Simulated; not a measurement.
The gradient vanishes at this geometry of H3O4Si.

```xyz
8

O     -1.3053     0.9004     0.9680
Si    -0.1933     0.1043     0.0573
O     -0.9088    -1.0274    -0.8949
O      0.7698     0.9957    -0.9325
O      0.7437    -0.5282     1.2783
H     -0.5851    -1.0739    -1.8084
H      1.1907     1.7766    -0.5413
H      0.2878    -1.1472     1.8736
```
Charge 0, spin multiplicity 2.

### Question
A frequency calculation with PBE/def2-TZVP, unrestricted follows. What does it show?

### Answer
Minimum. Modes (cm⁻¹): 125, 207, 212, 288, 314, 321, 327, 356, 734, 791, 809, 816, 831, 946, 977, 3734, 3760, 3768. At this point <S²> = 0.75.
